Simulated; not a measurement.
# Nudged elastic band run: BClH₆OSi

Input file:

```yaml
crystal:
  periodic: [false, false, false]
  atoms:
    - { symbol: B, position_ang: [0.053257, 0.050449, 0.114797] }
    - { symbol: H, position_ang: [-0.056833, -0.862623, 0.892908] }
    - { symbol: Cl, position_ang: [1.676971, 0.028457, -0.764434] }
    - { symbol: H, position_ang: [-0.877474, 0.288693, -0.606957] }
    - { symbol: O, position_ang: [0.21083, 1.394883, 1.042966] }
    - { symbol: Si, position_ang: [1.73967, 1.918194, 1.688715] }
    - { symbol: H, position_ang: [2.497036, 0.767813, 2.222073] }
    - { symbol: H, position_ang: [2.461591, 2.71324, 0.679366] }
    - { symbol: H, position_ang: [1.27493, 2.792871, 2.799717] }
    - { symbol: H, position_ang: [-0.56128, 1.533324, 1.612648] }
basis:
  gaussian: { orbitals: "6-31G*" }
hamiltonian:
  xc: pbe0
neb:
  order_check: false
  images: 7
  f_tol: 0.05
  max_iterations: 60
  spring: 0.1
  final_atoms:
    - { symbol: B, position_ang: [0.39048743, 0.90908307, -0.46795694] }
    - { symbol: H, position_ang: [-1.00169299, -1.15263455, 2.42220339] }
    - { symbol: Cl, position_ang: [1.79364815, 0.040898, -1.12905089] }
    - { symbol: H, position_ang: [-0.66211138, 0.76003026, -1.00726519] }
    - { symbol: O, position_ang: [0.50911355, 1.69935013, 0.60457444] }
    - { symbol: Si, position_ang: [1.83555595, 2.10867331, 1.56246264] }
    - { symbol: H, position_ang: [2.37654446, 0.89469901, 2.22341015] }
    - { symbol: H, position_ang: [2.87883271, 2.76077796, 0.73183974] }
    - { symbol: H, position_ang: [1.31741455, 3.05890713, 2.57480068] }
    - { symbol: H, position_ang: [-1.01909442, -0.45448331, 2.16678097] }
  initial_path:
    images:
      - { positions_ang: [[0.053257, 0.050449, 0.114797], [-0.056833, -0.862623, 0.892908], [1.676971, 0.028457, -0.764434], [-0.877474, 0.288693, -0.606957], [0.21083, 1.394883, 1.042966], [1.73967, 1.918194, 1.688715], [2.497036, 0.767813, 2.222073], [2.461591, 2.71324, 0.679366], [1.27493, 2.792871, 2.799717], [-0.56128, 1.533324, 1.612648]] }
      - { positions_ang: [[0.03042423, 0.04490545, 0.08690861], [-0.05488811, -0.63633129, 1.05546555], [1.65218314, 0.00893354, -0.80196973], [-0.92394272, 0.2332929, -0.60508452], [0.25576373, 1.44549977, 0.91497376], [1.70310172, 1.92409389, 1.67957568], [2.43875202, 0.75216099, 2.17731038], [2.48758835, 2.74872515, 0.77422081], [1.2055394, 2.73585895, 2.80739178], [-0.37582377, 1.36816165, 1.5930067]] }
      - { positions_ang: [[0.00759147, 0.0393619, 0.05902021], [-0.05294322, -0.41003957, 1.21802309], [1.62739528, -0.01058993, -0.83950547], [-0.97041144, 0.1778928, -0.60321205], [0.30069746, 1.49611654, 0.78698151], [1.66653345, 1.92999378, 1.67043636], [2.38046804, 0.73650898, 2.13254776], [2.51358571, 2.7842103, 0.86907561], [1.13614881, 2.67884691, 2.81506656], [-0.19036754, 1.20299929, 1.5733654]] }
      - { positions_ang: [[-0.0152413, 0.03381835, 0.03113182], [-0.05099834, -0.18374786, 1.38058064], [1.60260742, -0.03011339, -0.8770412], [-1.01688016, 0.12249271, -0.60133957], [0.34563119, 1.5467333, 0.65898927], [1.62996517, 1.93589367, 1.66129704], [2.32218405, 0.72085697, 2.08778514], [2.53958306, 2.81969544, 0.96393042], [1.06675821, 2.62183486, 2.82274134], [-0.00491131, 1.03783694, 1.55372411]] }
      - { positions_ang: [[-0.03807406, 0.02827481, 0.00324343], [-0.04905345, 0.04254385, 1.54313818], [1.57781956, -0.04963685, -0.91457693], [-1.06334888, 0.06709261, -0.5994671], [0.39056492, 1.59735007, 0.53099702], [1.5933969, 1.94179356, 1.65215772], [2.26390007, 0.70520496, 2.04302252], [2.56558042, 2.85518059, 1.05878523], [0.99736761, 2.56482282, 2.83041612], [0.18054492, 0.87267459, 1.53408281]] }
      - { positions_ang: [[0.06906631, 0.24847687, -0.11455666], [-0.28721334, -0.25625075, 1.76290448], [1.63177671, -0.02700314, -0.96819542], [-0.96303951, 0.24032702, -0.70141662], [0.42020208, 1.62285008, 0.54939138], [1.65393666, 1.9835135, 1.62973395], [2.29206117, 0.75257847, 2.08811943], [2.64389349, 2.83157994, 0.97704886], [1.07737935, 2.6883439, 2.76651226], [-0.11936492, 0.54088511, 1.69225735]] }
      - { positions_ang: [[0.17620668, 0.46867894, -0.23235676], [-0.52537322, -0.55504535, 1.98267079], [1.68573385, -0.00436943, -1.02181391], [-0.86273013, 0.41356143, -0.80336614], [0.44983924, 1.6483501, 0.56778573], [1.71447642, 2.02523343, 1.60731018], [2.32022227, 0.79995198, 2.13321634], [2.72220656, 2.80797928, 0.89531248], [1.15739108, 2.81186497, 2.7026084], [-0.41927475, 0.20909564, 1.85043189]] }
      - { positions_ang: [[0.28334705, 0.688881, -0.35015685], [-0.76353311, -0.85383995, 2.20243709], [1.739691, 0.01826428, -1.0754324], [-0.76242076, 0.58679585, -0.90531567], [0.47947639, 1.67385011, 0.58618009], [1.77501619, 2.06695337, 1.58488641], [2.34838336, 0.8473255, 2.17831324], [2.80051964, 2.78437862, 0.81357611], [1.23740281, 2.93538605, 2.63870454], [-0.71918459, -0.12269383, 2.00860643]] }
      - { positions_ang: [[0.39048743, 0.90908307, -0.46795694], [-1.00169299, -1.15263455, 2.42220339], [1.79364815, 0.040898, -1.12905089], [-0.66211138, 0.76003026, -1.00726519], [0.50911355, 1.69935013, 0.60457444], [1.83555595, 2.10867331, 1.56246264], [2.37654446, 0.89469901, 2.22341015], [2.87883271, 2.76077796, 0.73183974], [1.31741455, 3.05890713, 2.57480068], [-1.01909442, -0.45448331, 2.16678097]] }
```

Launched with:

```bash
$ dft run input.yaml --threads 1 --pin off --max-ram 2048MiB --backend cpu --events-out ev --progress --plain --runs-dir out
```

Output, in part (warnings, iteration lines, the closing report on the highest movable image, with atoms numbered from 0):

```
NEB end point (image 0): max|allowed force component| = 2.618e-2 eV/Å (the criterion of neb.relax_end_points is 1.000e-2)
NEB end point (image 8): max|allowed force component| = 2.195e-2 eV/Å (the criterion of neb.relax_end_points is 1.000e-2)
NEB iter   1: max|band force component| = 5.112e0 eV/Å  barrier→ = 4.0488 eV  barrier← = 4.8879 eV  Δτ_max = 0.2000 Å  (221 SCF iters)
NEB iter   2: max|band force component| = 3.719e0 eV/Å  barrier→ = 2.1497 eV  barrier← = 2.9887 eV  Δτ_max = 0.2000 Å  (197 SCF iters)
NEB iter   3: max|band force component| = 1.086e0 eV/Å  barrier→ = 1.4663 eV  barrier← = 2.3053 eV  Δτ_max = 0.1286 Å  (198 SCF iters)
NEB iter   4: max|band force component| = 1.876e0 eV/Å  barrier→ = 1.3602 eV  barrier← = 2.1992 eV  Δτ_max = 0.0647 Å  (194 SCF iters)
NEB iter   5: max|band force component| = 9.173e-1 eV/Å  barrier→ = 1.1761 eV  barrier← = 2.0151 eV  Δτ_max = 0.1314 Å  (197 SCF iters)
NEB iter   6: max|band force component| = 1.607e0 eV/Å  barrier→ = 0.9700 eV  barrier← = 1.8090 eV  CI = image 4  Δτ_max = 0.1905 Å  (192 SCF iters)
NEB iter   7: max|band force component| = 2.195e0 eV/Å  barrier→ = 1.3849 eV  barrier← = 2.2239 eV  CI = image 4  Δτ_max = 0.0938 Å  (200 SCF iters)
NEB iter   8: max|band force component| = 7.866e-1 eV/Å  barrier→ = 1.2192 eV  barrier← = 2.0582 eV  CI = image 4  Δτ_max = 0.1887 Å  (196 SCF iters)
NEB iter   9: max|band force component| = 3.856e-1 eV/Å  barrier→ = 1.1601 eV  barrier← = 1.9991 eV  CI = image 4  Δτ_max = 0.2000 Å  (191 SCF iters)
NEB iter  10: max|band force component| = 1.185e0 eV/Å  barrier→ = 1.1050 eV  barrier← = 1.9440 eV  CI = image 4  Δτ_max = 0.1008 Å  (191 SCF iters)
NEB iter  11: max|band force component| = 6.064e-1 eV/Å  barrier→ = 1.0926 eV  barrier← = 1.9316 eV  CI = image 4  Δτ_max = 0.1000 Å  (193 SCF iters)
NEB iter  12: max|band force component| = 2.349e-1 eV/Å  barrier→ = 1.0906 eV  barrier← = 1.9296 eV  CI = image 4  Δτ_max = 0.0370 Å  (193 SCF iters)
NEB iter  13: max|band force component| = 1.826e-1 eV/Å  barrier→ = 1.0899 eV  barrier← = 1.9289 eV  CI = image 4  Δτ_max = 0.0459 Å  (185 SCF iters)
NEB iter  14: max|band force component| = 9.564e-2 eV/Å  barrier→ = 1.0897 eV  barrier← = 1.9287 eV  CI = image 4  Δτ_max = 0.0398 Å  (190 SCF iters)
NEB iter  15: max|band force component| = 1.473e-1 eV/Å  barrier→ = 1.0896 eV  barrier← = 1.9286 eV  CI = image 4  Δτ_max = 0.0199 Å  (173 SCF iters)
NEB iter  16: max|band force component| = 4.812e-2 eV/Å  barrier→ = 1.0896 eV  barrier← = 1.9286 eV  CI = image 4  Δτ_max = 0.0000 Å  (343 SCF iters)
Total energy: -23209.93236559 eV, -852.9492821784 hartree
Atom 0 at     0.045194     0.350088     0.055338 Å, force    -0.000432     0.000737    -0.001460 eV/Å
Atom 1 at    -0.412975    -0.579890     0.891545 Å, force    -0.000647    -0.000365     0.000526 eV/Å
Atom 2 at     1.576248    -0.269593    -0.673198 Å, force    -0.001229     0.000769     0.000549 eV/Å
Atom 3 at    -0.841631     0.622744    -0.693420 Å, force    -0.000091    -0.000105    -0.000396 eV/Å
Atom 4 at     0.243565     1.407059     1.171933 Å, force     0.004604    -0.003072    -0.002292 eV/Å
Atom 5 at     1.704680     2.058789     1.737090 Å, force    -0.003175     0.000279     0.002822 eV/Å
Atom 6 at     2.560763     0.996392     2.324232 Å, force     0.000338    -0.000325    -0.000802 eV/Å
Atom 7 at     2.398694     2.752112     0.627461 Å, force     0.000403     0.000366    -0.000336 eV/Å
Atom 8 at     1.307765     3.022214     2.792729 Å, force    -0.000130     0.000416    -0.000488 eV/Å
Atom 9 at    -0.163606     0.265386     1.448089 Å, force     0.000358     0.001301     0.001876 eV/Å
Dipole moment:    -0.034538     0.142481     0.493045 e Å
```

The forces met the threshold. Neighbouring images differ by up to 1.4 eV, so the band resolves the path poorly. Another band between the same ends (7 images) ends at a top of the same energy, where a vibrational analysis finds 1 clearly imaginary mode. The orbitals stay closed-shell, which can raise the energy where a bond breaks towards radicals; this wasn't checked here.

Final band (atoms are numbered from 1 in the order of the input):

```json
{"image": "0", "path coordinate (Å)": "0.00", "energy (eV)": "0.00", "B1–H2 (Å)": "1.20", "O5–H10 (Å)": "0.97", "H2–H10 (Å)": "2.55"}
{"image": "1", "path coordinate (Å)": "0.69", "energy (eV)": "0.01", "B1–H2 (Å)": "1.20", "O5–H10 (Å)": "0.97", "H2–H10 (Å)": "2.45"}
{"image": "2", "path coordinate (Å)": "1.39", "energy (eV)": "0.01", "B1–H2 (Å)": "1.20", "O5–H10 (Å)": "0.97", "H2–H10 (Å)": "2.29"}
{"image": "3", "path coordinate (Å)": "2.05", "energy (eV)": "0.21", "B1–H2 (Å)": "1.21", "O5–H10 (Å)": "0.97", "H2–H10 (Å)": "1.79"}
{"image": "4", "path coordinate (Å)": "2.70", "energy (eV)": "1.09", "B1–H2 (Å)": "1.33", "O5–H10 (Å)": "1.24", "H2–H10 (Å)": "1.04"}
{"image": "5", "path coordinate (Å)": "3.46", "energy (eV)": "-0.30", "B1–H2 (Å)": "1.98", "O5–H10 (Å)": "1.97", "H2–H10 (Å)": "0.75"}
{"image": "6", "path coordinate (Å)": "4.22", "energy (eV)": "-0.77", "B1–H2 (Å)": "2.63", "O5–H10 (Å)": "2.60", "H2–H10 (Å)": "0.74"}
{"image": "7", "path coordinate (Å)": "4.99", "energy (eV)": "-0.84", "B1–H2 (Å)": "3.29", "O5–H10 (Å)": "3.14", "H2–H10 (Å)": "0.74"}
{"image": "8", "path coordinate (Å)": "5.78", "energy (eV)": "-0.84", "B1–H2 (Å)": "3.81", "O5–H10 (Å)": "3.07", "H2–H10 (Å)": "0.74"}
```

Time of the run: 7.7 min on 1 thread of Arm Neoverse V1 (shared host), peak memory 0.17 GiB.
